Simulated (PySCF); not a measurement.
**A series of derivatives of CSC1=C(F)C1**

Parent skeleton `[CH3:1][S:2][C:3]1=[C:4]([F:5])[CH2:6]1`; one hydrogen on atom 1 is replaced by X. Hydrogens on one atom are averaged.

PySCF calculation with PBE0/pcSseg-1 with gauge-including orbitals and geometry from GFN2-xTB; no solvent, non-relativistic, rapidly exchanging positions averaged, one computed conformer.

Referencing at the same level of theory: TMS for $^{13}$C, $^{1}$H; CS2 for $^{33}$S; $^{19}$F vs CFCl3.

Parent (X = H): C1 22.6, S2 -12.6, C3 86.7, C4 153.7, F5 -169.1, C6 28.3, H(C1) 2.49, H(C6) 2.33 ppm. Effects are Δδ = δ(X) − δ(H), positive for deshielding.

(1) Give Δδ (ppm) for X = COOH, OCH3, COCH3, F, OC2H5, COO-.

(2) Which position responds most, and to which substituents?

Answers

(1) 
```csv
X,SMILES,C1,S2,C3,C4,F5,C6,H(C1),H(C6)
COOH,O=C(O)CSC1=C(F)C1,+16.1,+39.4,-6.1,-2.3,+13.1,-0.7,+0.85,+0.15
OCH3,COCSC1=C(F)C1,+61.6,+43.7,-4.3,-0.7,+7.2,-1.1,+2.62,-0.06
COCH3,CC(=O)CSC1=C(F)C1,+26.8,+48.2,-5.1,+0.2,+10.1,-0.8,+0.82,-0.04
F,FCSC1=C(F)C1,+71.4,+76.7,-6.3,-3.3,+9.6,-2.5,+3.47,-0.04
OC2H5,CCOCSC1=C(F)C1,+56.2,+9.1,-4.7,-0.6,+4.4,-1.0,+2.93,-0.05
COO-,O=C([O-])CSC1=C(F)C1,+16.2,-4.5,+6.1,-10.9,-16.4,+1.0,+0.36,-0.07
```

(2) S2: from -4.5 ppm with COO- to +76.7 ppm with F.

Unscaled 19F shifts against computed CFCl3 carry errors that often reach 10 to 50 ppm.

Cost: 7 timed runs behind this (PBE0/pcSseg-1 NMR shielding; inputs of 11 to 18 atoms) took 16 to 58 s of wall time each (median 29 s), on one thread of Arm Neoverse N1 or Arm Neoverse V2. The hosts were shared, so the times are rough.
